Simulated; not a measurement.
Reactions of `[F][Ge]([F])([Cl])[Cl]`.

Program: an electronic-structure code. Geometries: PBE0-D4/def2-TZVP. ΔE: electronic, gas phase. CCSD(T)/CBS is the MP2 limit (def2-TZVPP, def2-QZVPP) plus CCSD(T) − MP2 in def2-TZVPP, frozen cores. This one scheme is used for every species. Double bonds are as drawn, so ΔE can hold a change between cis and trans. DFT in def2-TZVPP. Elements past krypton have def2 core potentials. For Ge, Hf, I outer-core shells are correlated without core-valence functions, which leaves a few kJ/mol of doubt a bond. Scalar relativity is left out up to krypton. One conformer a species, not always the lowest.

| reaction | CCSD(T)/CBS(def2) (eV) |
| --- | --- |
| `[F][Ge]([F])([Cl])[Cl]` + `CC1=CB1` → `[CH3][Ge]([F])([F])[Cl]` + `ClC1=CB1` | ? |
| `[F][Ge]([F])([Cl])[Cl]` + `C=C[Si](O)(O)O` → `[OH][Ge]([F])([Cl])[Cl]` + `C=C[Si](O)(O)F` | -0.31 |
| `[F][Ge]([F])([Cl])[Cl]` + `O=C=N[Si](F)(F)F` → `O=C=[N][Ge]([F])([Cl])[Cl]` + `F[Si](F)(F)F` | -0.40 |
| `[F][Ge]([F])([Cl])[Cl]` + `C[SiH2]B(F)S` → `[F][Ge]([SH])([Cl])[Cl]` + `C[SiH2]B(F)F` | ? |
| `[F][Ge]([F])([Cl])[Cl]` + `O/C=C\I` → `[F][Ge]([Cl])([Cl])[I]` + `O/C=C\F` | 0.35 |
| `[F][Ge]([F])([Cl])[Cl]` + `O[SiH2]O[SiH](F)F` → `[OH][Ge]([F])([Cl])[Cl]` + `F[SiH2]O[SiH](F)F` | -0.28 |
| `[F][Ge]([F])([Cl])[Cl]` + `[NH2][Hf]([NH2])([F])[F]` → `[F][Ge]([F])([F])[Cl]` + `[NH2][Hf]([NH2])([F])[Cl]` | ? |
| `[F][Ge]([F])([Cl])[Cl]` + `O=C=[N][Al]([F])[Cl]` → `O=C=[N][Ge]([F])([Cl])[Cl]` + `[F][Al]([F])[Cl]` | -0.28 |
| `[F][Ge]([F])([Cl])[Cl]` + `C#C` → `C#[C][Ge]([F])([F])[Cl]` + HCl | 0.47 |
| `[F][Ge]([F])([Cl])[Cl]` + `C[SiH](O)I` → `[F][Ge]([Cl])([Cl])[I]` + `C[SiH](O)F` | -0.85 |

(1) Fill in the missing values. (Best estimate.)

Largest T1 diagnostic: 0.015, for `[NH2][Hf]([NH2])([F])[F]`.

Results:

(1) The calculation gave: `[F][Ge]([F])([Cl])[Cl]` + `CC1=CB1` → `[CH3][Ge]([F])([F])[Cl]` + `ClC1=CB1`: +0.77 eV; `[F][Ge]([F])([Cl])[Cl]` + `C[SiH2]B(F)S` → `[F][Ge]([SH])([Cl])[Cl]` + `C[SiH2]B(F)F`: -0.74 eV; `[F][Ge]([F])([Cl])[Cl]` + `[NH2][Hf]([NH2])([F])[F]` → `[F][Ge]([F])([F])[Cl]` + `[NH2][Hf]([NH2])([F])[Cl]`: +0.20 eV.

Wall times of runs on species here (2 to 12 atoms): PBE0-D4/def2-TZVPP single point (28 runs), 0.2 to 7.5 s each on 2 to 4 threads; MP2/def2-QZVPP single point (25 runs), 3.3 to 34 s each on 2 to 4 threads, plus one NVIDIA H100 GPU for 3 of the runs; PBE0-D4/def2-TZVP relaxation (28 runs), 0.65 to 96 s each on 2 to 4 threads, plus one NVIDIA H100 GPU for 2 of the runs; PBE0-D4/def2-TZVP vibrational analysis (24 runs), 1.5 s to 5.2 min each on 2 to 4 threads, plus one NVIDIA H100 GPU for one of the runs. They ran on various AMD EPYC, Arm Neoverse and Intel Xeon processors (where recorded). Some hosts and some GPUs were shared with other jobs. The program was a development build.
